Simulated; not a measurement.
Problem. Coulomb parameter of the 5f shell of the curium ion Cm3+ in the model configuration [Rn] 5f6 7p1, as a second difference U = [E(n + 1) + E(n - 1) - 2 E(n)] / (1)^2 with all orbitals relaxed. "Bare": the charge of the atom changes with n. "Screened": the 7p shell takes up the change at fixed total charge, which measures U(5f,5f) + U(7p,7p) - 2 U(5f,7p). Calculated with a radial shooting solver on a logarithmic mesh with Libxc functionals: Dirac Kohn-Sham, PBEsol, spin-unpolarised, spherical densities, finite nucleus; open shells are shared between the two j in proportion to 2j + 1; Fermi nuclear charge, rms radius 5.8153 fm. Estimate both.

Solution. U(bare) = 15.195 eV, U(screened by 7p) = 5.462 eV.

Time and hardware: 5 timed runs behind this needed 0.15 to 0.19 s of wall time each (median 0.17 s), on one thread (processor not recorded).
